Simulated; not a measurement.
A set of 12 reactions (redistribution), with CCSD(T)/CBS values in kJ/mol:

```csv
reaction,ΔE
`C[Si](F)(F)[SiH3]` + `O=C[SiH2][SiH2]F` → `O=C[Si](F)(F)[SiH3]` + `C[SiH2][SiH2]F`,15.5
`CO[Si]([SiH3])(Cl)Cl` + `C[N](C)[Ga]([Cl])[Cl]` → `[SiH3][Ga]([Cl])[Cl]` + `CO[Si](Cl)(Cl)N(C)C`,-52.5
`[SiH3][GeH2][GeH2][GeH3]` + `OB(F)CF` → `F[CH2][GeH2][GeH3]` + `O[B](F)[GeH2][SiH3]`,85.2
`C[SiH2][SiH2]Cl` + `O[CH]([SiH3])[GeH3]` → `OC([SiH3])[SiH2]Cl` + `C[SiH2][GeH3]`,-36.3
`OC[TeH]` + `[SiH3][CH2][AlH][S][SiH3]` → `[SiH3][CH2][AlH][TeH]` + `OCS[SiH3]`,11.1
`BC(F)[SiH2][SiH3]` + `C[CH2][GeH]([F])[Cl]` → `C[CH2][GeH]([SiH3])[Cl]` + `BC(F)[SiH2]F`,-81.2
`N#[C][Ge]([F])([F])[F]` + `N#C[SiH](F)F` → `[F][GeH]([F])[F]` + `N#C[Si](F)(F)C#N`,-31.0
`N[SiH](N)F` + `COBS` → `CO[SiH](N)N` + `FBS`,48.4
`B[SiH](F)Br` + `[SiH3]NCS` → `F[SiH](Br)N[SiH3]` + `BCS`,-181.2
`O[Si](O)(F)[SeH]` + `[CH3][Al]([OH])[F]` → `[CH3][Al]([OH])[SeH]` + `O[Si](O)(F)F`,-28.1
`[AlH2][SiH2][SiH2][SiH3]` + `C=[CH][SnH3]` → `[SiH3][SiH2][SiH3]` + `[AlH2]/[CH]=[CH]/[SnH3]`,17.3
`[CH3][In]([CH3])[OH]` + `CC1[SiH2]B1F` → `[CH3][In]([CH3])[F]` + `CC1[SiH2]B1O`,-44.4
```

Computed with an electronic-structure code on PBE0-D4/def2-TZVP structures; ΔE is electronic, products minus reactants. CCSD(T)/CBS adds triple-zeta CCSD(T) − MP2 to the extrapolated MP2 energy (def2 sets, frozen cores). This one scheme is used for every species. DFT in def2-TZVPP. B3LYP here is the variant with VWN-RPA as its local correlation; programs differ in this. def2 core potentials past Kr. For Br, Ga, Ge, In, Se, Sn, Te outer-core shells are correlated without core-valence functions, which leaves a few kJ/mol of doubt a bond. Scalar relativity is left out up to krypton. Each species was taken in one conformer, which may not be the lowest. Close contacts that the SMILES don't draw, and that count in the energies: Br···B 2.66 Å in `B[SiH](F)Br`; H···Al 2.01 Å in `[AlH2][SiH2][SiH2][SiH3]`.

Give the mean, mean absolute and largest difference (level minus CCSD(T)/CBS, kJ/mol) for: PBE-D4, r2SCAN-D4, PBE0-D4, B3LYP-D4, ωB97M-V, PBE, B3LYP, HF/def2-TZVPP, MP2/def2-TZVPP, CCSD(T)/def2-TZVPP, HF/def2-QZVPP, HF/CBS(def2), MP2/CBS(def2), CCSD/CBS(def2). (An estimate is asked.)

The calculation gave: 
| level | mean | mean absolute | largest |
| --- | --- | --- | --- |
| PBE-D4 | 5.1 | 7.8 | 31.9 |
| r2SCAN-D4 | 0.9 | 4.4 | 11.2 |
| PBE0-D4 | 2.4 | 5.8 | 16.8 |
| B3LYP-D4 | -0.1 | 4.0 | 9.9 |
| ωB97M-V | -2.0 | 3.2 | -12.0 |
| PBE | 4.6 | 7.6 | 31.2 |
| B3LYP | -1.1 | 3.8 | -13.2 |
| HF/def2-TZVPP | -7.8 | 10.0 | -30.8 |
| MP2/def2-TZVPP | -0.9 | 2.2 | -7.8 |
| CCSD(T)/def2-TZVPP | 0.5 | 1.8 | 5.7 |
| HF/def2-QZVPP | -7.9 | 10.0 | -31.6 |
| HF/CBS(def2) | -8.0 | 10.0 | -31.7 |
| MP2/CBS(def2) | -1.4 | 2.6 | -8.0 |
| CCSD/CBS(def2) | -1.4 | 1.7 | -5.2 |

The largest T1 diagnostic in the set is 0.015, for `O=C[SiH2][SiH2]F` (customary mark 0.02).

CCSD(T)/CBS is a level of theory with its own doubt, and the functionals carry their triple-zeta basis error, so these figures describe this set and don't rank the functionals.

Wall times of runs on species here (5 to 17 atoms): PBE-D4/def2-TZVPP single point (48 runs), 0.7 to 15 s each on 2 to 4 threads, plus one NVIDIA H100 GPU for 3 of the runs; B3LYP-D4/def2-TZVPP single point (48 runs), 0.9 to 32 s each on 2 to 4 threads, plus one NVIDIA H100 GPU for 3 of the runs; B97M-V/def2-TZVPP single point (34 runs), 1.7 to 44 s each on 2 to 4 threads, plus one NVIDIA H100 GPU for 2 of the runs; MP2/def2-QZVPP single point (44 runs), 3.7 to 62 s each on 2 to 4 threads, plus one NVIDIA H100 GPU for 7 of the runs; CCSD(T)/def2-TZVPP single point (48 runs), 2.3 s to 20 min each on 2 to 4 threads, plus one NVIDIA H100 GPU for 12 of the runs; PBE0-D4/def2-TZVP vibrational analysis (31 runs), 15 s to 7.8 min each on 2 to 4 threads, plus one NVIDIA H100 GPU for 2 of the runs. They ran on various AMD EPYC, Arm Neoverse and Intel Xeon processors (where recorded). Some hosts and some GPUs were shared with other jobs. The program was a development build.
